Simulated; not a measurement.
Values are calculated unless marked as measured or tabulated.
Initial-state core-level shifts of neutral californium when its valence configuration changes from [Rn] 5f10 7s2. Level of theory: Dirac Kohn-Sham, BLYP, spin-unpolarised, spherical densities, point nucleus; open shells are shared between the two j in proportion to 2j + 1 (a radial shooting solver on a logarithmic mesh with Libxc functionals). Shifts are changes of the shell-averaged eigenvalues in eV (positive: less bound).

| valence | 1s | 2s | 2p | 5s |
|---|---|---|---|---|
| 5f9 6d1 7s2 | -4.957 | -5.202 | -5.185 | -5.402 |
| 5f10 6d1 7s1 | +0.013 | +0.056 | +0.056 | +0.061 |
| 5f9 7s2 7p1 | -7.480 | -7.768 | -7.751 | -7.955 |
| 5f10 7s1 7p1 | -1.736 | -1.714 | -1.714 | -1.705 |
| 5f9.5 6d0.5 7s2 | -2.477 | -2.593 | -2.585 | -2.693 |
| 5f9.5 7s2 7p0.5 | -3.642 | -3.775 | -3.767 | -3.871 |
| 5f10 7s1.5 7p0.5 | -0.906 | -0.895 | -0.896 | -0.891 |

Timing: 8 timed runs behind this took 0.25 to 0.28 s of wall time each (median 0.27 s), on one thread (processor not recorded).
